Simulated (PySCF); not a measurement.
## Polarisability of `N#CC#CCC(=O)[O-]`

Species: C5H2NO2 (charge -1).
SMILES with atom numbers: `[N:1]#[C:2][C:3]#[C:4][CH2:5][C:6](=[O:7])[O-:8]` (hydrogens: H9, H10 on C5)

Structure used (GFN2-xTB), in Å, numbered top down from 1:
```
atom  x, y, z in Å
N1     3.8048    1.2140   -0.8712
C2     2.7561    0.8959   -0.4936
C3     1.5465    0.5330   -0.0291
C4     0.4762    0.2240    0.4702
C5    -0.7882   -0.1586    0.9367
C6    -1.7230   -0.6930   -0.3587
O7    -1.6242   -1.8917   -0.5506
O8    -2.3747    0.1996   -0.8708
H9    -1.3339    0.6797    1.3715
H10   -0.7308   -0.9983    1.6305
```

Level: PBE0/def2-SVPD (PySCF), static field, nuclei fixed, core orbitals frozen in the response. The polarisability tensor in these axes (au):

```
x   138.64  26.13 -10.04
y    26.13  70.54  -3.21
z   -10.04  -3.21  64.27
```

Problem. Give the principal values, the mean and the anisotropy Δα = √{½[(α1 − α2)² + (α2 − α3)² + (α1 − α3)²]}.

Solution. Principal values 61.64, 62.98 and 148.83 au; mean 91.15 au = 13.51 Å³ = 15.03 × 10⁻⁴⁰ C²·m²/J; Δα = 86.53 au (95 % of the mean).

Problem. Rayleigh depolarisation ratio (linearly polarised light, static tensor)?

Solution. ρ = 3Δα²/(45ᾱ² + 4Δα²) = 22460.1/(373879 + 29946.8) = 0.0556.

Problem. Form Σ f/ω² (atomic units) for the 6 lowest TDDFT singlets, given as eV and f, and set it beside the mean polarisability, which is this sum over all singlets: 3.72, 0.0001; 4.29, 0.1798; 4.49, 0.0025; 4.57, 0.0413; 4.85, 0.0010; 5.01, 0.0527.

Solution. They add up to 10.38 au, 11.4 % of the 91.15 au; the largest single term is 7.23 au, from the state at 4.29 eV. Terms in order: 0.01, 7.23, 0.09, 1.46, 0.03, 1.56 au. Higher excitations give the rest. The strengths listed sum to 0.278.

Problem. Directions of the eigenvectors, and the extent of the frame along each?

Solution. Largest value along (0.94, 0.32, -0.12), where the nuclei span 6.13 Å; middle along (0.07, 0.17, 0.98), 2.36 Å; least along (-0.33, 0.93, -0.14), 2.24 Å. 

Problem. What are the principal values of the traceless quadrupole moment, Θ = ½Σq(3rr − r²1), about the centre of nuclear charge?

Solution. -43.25, 17.25, 26.00 D·Å. The values depend on the origin, since the species is charged. The electronic extent ⟨r²⟩ about the same centre is 1316 bohr², a root-mean-square distance of 2.57 Å for the 56 electrons.

Isolated species at its GFN2-xTB geometry (one conformer only).

The TDDFT PBE0/def2-SVPD run behind this (10 atoms in its input) took 20 s (wall time) on one thread of Arm Neoverse V2, with a peak memory of 0.77 GiB. The host was shared, so the time is rough.
